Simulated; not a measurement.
The gradient vanishes at this geometry of SiH6 (point group C2v).

```xyz
7

Si     0.0000    -0.4121     0.0000
H      0.0000    -0.1826     1.4682
H      0.0000    -0.1826    -1.4682
H      0.9771     0.9696     0.0000
H      0.0000     1.3266     0.0000
H     -0.9771     0.9696     0.0000
H      0.0000    -1.9256     0.0000
```
Charge 0, spin multiplicity 1.

Task: Is this stationary point a minimum or a saddle point for frozen-core CCSD(T)/def2-TZVP, restricted? Give the evidence from the Hessian.

Result: First-order saddle, 1760i cm⁻¹. Modes (cm⁻¹): 1760i, 560, 884, 933, 974, 1045, 1230, 1261, 1396, 1668, 1823, 1953 (the lowest ones). The lowest imaginary mode moves mainly H5, H4, H6, H2, H3. Stepping along it and relaxing lowers the energy by 3.34 eV: it ends as separated H4Si + H2 (closest contact H5···H6 3.3 Å), SMILES [H][H].[SiH4], and the point group is then Cs (minimum of the loosely bound pieces). At the end point: Distances between the pieces and their soft modes are only loosely converged.
